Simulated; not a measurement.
Species: CHBNO, SMILES `[C-]#[N+][B-]O` (charge -1, multiplicity 1).

Problem. Give a relaxed geometry from B3LYP-D3(BJ)/def2-TZVPD.

Solution. Several could match; the one computed here: the end point of this relaxation (other conformers can exist; outside a Z-matrix the atoms follow the SMILES, hydrogens last).
Z-matrix (Å, degrees):
```
N
C 1 1.1727
B 1 1.5080 2 172.42
O 3 1.3916 1 109.15 2 179.97
H 4 0.9782 3 113.17 1 0.00
```
